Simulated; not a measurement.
Neutral oganesson, 118 electrons, occupied as [Rn] 5f14 6d10 7s2 7p6 (a chosen configuration; the ground configuration is not known).

Method: scalar-relativistic Kohn-Sham, PBEsol, spin-unpolarised, spherical densities, finite nucleus; Fermi nuclear charge, rms radius 6.14 fm (estimated from 0.836 A^(1/3) + 0.57 fm); computed with a radial shooting solver on a logarithmic mesh with Libxc functionals.

Energy parts (eV):
part                       energy
total                 -1473365.35
kinetic                2055597.01
electron-nucleus      -4021048.60
Hartree                 512345.20
exchange-correlation    -20258.97

Orbitals (lengths in bohr, moments of r in powers of bohr):
| orbital | occ. | eigenvalue (eV) | <1/r> |
|---|---|---|---|
| 1s | 2 | -222621.8 | 217.2 |
| 2s | 2 | -46611.58 | 51.18 |
| 2p | 6 | -33534.14 | 33.78 |
| 3s | 2 | -12668.78 | 17.89 |
| 3p | 6 | -9207.026 | 13.26 |
| 3d | 10 | -7340.418 | 11.78 |
| 4s | 2 | -3731.557 | 7.768 |
| 4p | 6 | -2614.415 | 6.066 |
| 4d | 10 | -1906.458 | 5.388 |
| 4f | 14 | -1279.452 | 5.007 |
| 5s | 2 | -1032.795 | 3.702 |
| 5p | 6 | -655.1921 | 2.939 |
| 5d | 10 | -391.5901 | 2.520 |
| 5f | 14 | -154.8509 | 2.113 |
| 6s | 2 | -221.8536 | 1.741 |
| 6p | 6 | -112.0185 | 1.333 |
| 6d | 10 | -36.1048 | 1.000 |
| 7s | 2 | -27.8185 | 0.7267 |
| 7p | 6 | -7.1508 | 0.4696 |

The highest occupied level is 7p at -7.151 eV. Summed over all electrons, <r^2> = 97.35 bohr^2, which gives a Langevin (diamagnetic) susceptibility term of -77.1 x 10^-6 cm^3/mol.

Cost: the calculation behind this needed 0.18 s (wall time) on one thread (processor not recorded).
